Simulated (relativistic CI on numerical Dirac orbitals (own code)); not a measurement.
Radial Dirac CI calculation of Re⁵³⁺.

Command:

```sh
python run_levels.py task.json out
```

Input:

```
atom Re  Z=75  charge=53  electrons=22
nucleus A=187  rms_radius_fm=5.3698
hamiltonian dirac-coulomb  breit=on  qed=on  c_scale=1.25
orbitals kli  potential=per-configuration
slater_scale 1
correlation none
mixing on
grid step=0.0125 r_max=2.8
scf mixing=0.4 start=green max_iterations=150 tolerance=2e-08 node_fill=0.05
configurations
  [Ar] 3d4
  [Ne] 3s2 3p5 3d5
  [Ne] 3s 3p6 3d5
  [Ne] 3p6 3d6
  [Ar] 3d3 4s
end
```

Output:

```
SCF 1: [Ar] 3d4
 iter      energy (Ha)   residual   last orbital (Ha)
    1    -13683.352482   5.92e+00   -258.46878
    2    -13740.100817   3.45e+00   -225.55442
    3    -13768.462052   1.11e-01   -184.63364
    4    -13768.511769   5.78e-02   -185.39405
    5    -13768.520180   5.74e-04   -184.81383
    6    -13768.520184   1.17e-04   -184.80910
    7    -13768.520185   2.18e-06   -184.80767
    8    -13768.520185   2.01e-08   -184.80770
    9    -13768.520185   1.95e-08   -184.80770
SCF 2: [Ne] 3s2 3p5 3d5
 iter      energy (Ha)   residual   last orbital (Ha)
    1    -13666.019394   5.95e+00   -258.46878
    2    -13724.129274   3.47e+00   -225.30132
    3    -13753.102741   1.15e-01   -184.15094
    4    -13753.160006   5.94e-02   -184.94436
    5    -13753.168706   2.05e-04   -184.33133
    6    -13753.168709   4.35e-05   -184.33157
    7    -13753.168710   3.26e-06   -184.33098
    8    -13753.168710   1.61e-07   -184.33102
    9    -13753.168710   2.73e-08   -184.33102
   10    -13753.168710   6.62e-12   -184.33102
SCF 3: [Ne] 3s 3p6 3d5
 iter      energy (Ha)   residual   last orbital (Ha)
    1    -13651.416964   5.97e+00   -258.46878
    2    -13710.529478   3.48e+00   -225.25785
    3    -13739.910911   1.17e-01   -184.12156
    4    -13739.974163   6.11e-02   -184.92930
    5    -13739.982804   6.43e-04   -184.31004
    6    -13739.982802   1.93e-04   -184.30544
    7    -13739.982801   2.06e-06   -184.30320
    8    -13739.982801   3.36e-08   -184.30323
    9    -13739.982801   2.42e-08   -184.30323
   10    -13739.982801   1.47e-10   -184.30323
SCF 4: [Ne] 3p6 3d6
 iter      energy (Ha)   residual   last orbital (Ha)
    1    -13618.912401   6.02e+00   -258.46878
    2    -13680.497838   3.50e+00   -224.96191
    3    -13710.924380   1.25e-01   -183.61130
    4    -13711.005256   6.35e-02   -184.47096
    5    -13711.013568   4.96e-04   -183.80997
    6    -13711.013562   1.93e-04   -183.80679
    7    -13711.013559   1.47e-06   -183.80455
    8    -13711.013559   5.43e-08   -183.80456
    9    -13711.013559   3.76e-08   -183.80456
   10    -13711.013559   8.53e-11   -183.80456
SCF 5: [Ar] 3d3 4s
 iter      energy (Ha)   residual   last orbital (Ha)
    1    -13614.823525   5.84e+00   -139.71634
    2    -13666.974013   3.41e+00   -126.67677
    3    -13693.271486   9.74e-02   -110.57995
    4    -13693.295857   5.00e-02   -110.48559
    5    -13693.303631   3.02e-04   -110.27655
    6    -13693.303626   2.64e-05   -110.27741
    7    -13693.303625   1.30e-06   -110.27734
    8    -13693.303625   1.42e-08   -110.27734
orbital energies (Ha): 2s -558.8171  2p1/2 -541.6767  2p3/2 -510.0288  3s -212.6985  3p1/2 -205.6100  3p3/2 -197.8753  3d3/2 -186.7126  3d5/2 -184.8077
configuration averages (Ha): Dirac-Coulomb, Breit, QED
  3s2 3p6 3d4                 -13768.520185   10.044322    9.490171
  3s2 3p5 3d5                 -13753.168710    9.953878    9.469724
  3s 3p6 3d5                  -13739.982801    9.990974    9.360821
  3p6 3d6                     -13711.013559    9.943471    9.232063
  3s2 3p6 3d3 4s              -13693.303625   10.014851    9.541692
levels: no., configuration, term, J, E (cm-1), weight
   1 3s2 3p6 3d4            3P   0                0.0  0.58
   2 3s2 3p6 3d4            5D   1           322339.3  0.62
   3 3s2 3p6 3d4            3F   4           426326.4  0.29
   4 3s2 3p6 3d4            5D   2           437363.8  0.46
   5 3s2 3p6 3d4            3F   3           469987.7  0.29
   6 3s2 3p6 3d4            5D   0           722212.7  0.65
   7 3s2 3p6 3d4            5D   2           739180.7  0.42
   8 3s2 3p6 3d4            3H   4           744889.3  0.40
   9 3s2 3p6 3d4            5D   3           762883.4  0.47
  10 3s2 3p6 3d4            3H   5           797421.0  0.68
  11 3s2 3p6 3d4            1I   6           822335.9  0.50
  12 3s2 3p6 3d4            3P   1           833101.7  0.45
  13 3s2 3p6 3d4            3G   4           867941.2  0.57
  14 3s2 3p6 3d4            3F   3           870915.5  0.44
lowest total energy -13753.696569 Ha
end: converged
```

Against the reference input this run has: speed of light × 1.25. The reference run ends at -14104.793514 Ha with Breit and QED terms. With a changed speed of light or nuclear radius the levels are not those of the real ion, and the QED model is not rescaled.
